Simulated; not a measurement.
All-electron atom: Po47+ in [Kr] 4d1. Method: scalar-relativistic Kohn-Sham, LDA (Slater exchange, VWN5 correlation), spin-polarised, spherical densities, point nucleus; open shells are filled with parallel spins first (spin-orbit coupling, left out, can overturn this in heavy ions); computed with a radial shooting solver on a logarithmic mesh with Libxc functionals.

Normalised radial functions P(r) = r R(r), r in bohr:

```
   r/bohr * 4s down, o 4p down, + 4d down (the largest magnitude, 2, reaches the edge; | marks zero, & curves that meet)
0.0005973                             & *
0.0007593                             &  *
0.0009653                             &  *
 0.001227                             &   *
 0.001547                             &    *
 0.001967                             &    *
 0.002501                             +o    *
 0.003179                             +o     *
 0.004042                             +o     *
 0.005138                             + o     *
 0.006531                             + o     *
 0.008303                             +  o   *
  0.01047                             +    o*
  0.01331                             |+  * o
  0.01692                             |&      o
  0.02151                          *  | +       o
  0.02735                     *       |  +        o
  0.03477                  *          |    +      o
   0.0442                 *           |       + o
  0.05618                    *        |     o    +
  0.07085                           o*|              +
  0.09007                   o         |        *       +
   0.1145            o                |               +*
   0.1456              o              |        +      *
   0.1851                         o + |  *
   0.2352             +*              |            o
   0.2991  * +                        |                        o
   0.3802   *+                        |                         o
   0.4794            +*               |                 o
   0.6095                     + *     |      o
   0.7748                           +*| o
    0.985                             &
```

4s down: eigenvalue -2957.3 eV, 3 radial nodes at r = 0.0180, 0.0734, 0.194 bohr, <r> = 0.336 bohr, 90 % of the charge inside 0.475 bohr. 4p down: eigenvalue -2695.6 eV, 2 radial nodes at r = 0.0675, 0.197 bohr, <r> = 0.348 bohr, 90 % of the charge inside 0.496 bohr. 4d down (empty): eigenvalue -2428.0 eV, 1 radial node at r = 0.178 bohr, <r> = 0.345 bohr, 90 % of the charge inside 0.501 bohr.

Run time: the calculation behind this took 0.16 s of wall time on one thread (processor not recorded).
